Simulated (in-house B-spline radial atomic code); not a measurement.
**Removing one electron from Lv¹¹⁴⁺**

Closed shell 1s2. Computed with an all-electron radial atomic-structure program (B-spline basis): Koopmans values of Dirac-Hartree-Fock plus a diagonal self-energy, in second order or with its direct term screened (direct RPA, with the hole-particle interaction, or full time-dependent Hartree-Fock), linearised in energy; no-pair Dirac-Coulomb Hamiltonian, finite nucleus. Shifts add to the Koopmans value (the ΔSCF shift is orbital relaxation alone); the final value takes TDHF screening with Breit and QED.

The configuration is carried over from the isoelectronic series.

Command:
```bash
python run_mb.py task.json out
```
Settings (nuclear radius in fm, box in bohr, cutoff in hartree):
```
basis_form          2
Z                   116
core_configuration  1s2
rms_radius          6.12259
mass_number         293
speed_of_light      137.036
box_radius          1.44
lmax                7
intervals           54
virtual_cutoff      53824.0
```

Run time, properties included: 0.5 s on 1 thread of Arm Neoverse V1 (shared host).

Energies in eV:

```tsv
subshell	Koopmans	ΔSCF shift	second order	direct RPA	hole-particle	TDHF	Breit + QED	final
1s1/2	233231.14	-4.045	?	?	?	?	?	?
```

Task: What does the self-energy do to 1s1/2?

Result: It shifts the removal energy by -2.031 eV in second order, -1.963 with direct RPA, -2.030 with the hole-particle term and -2.045 with TDHF screening (quasi-particle weight 1.000); Breit and QED add -1383.947 eV. The final value is 231845.15 eV. Recoil and two-electron QED terms are left out.
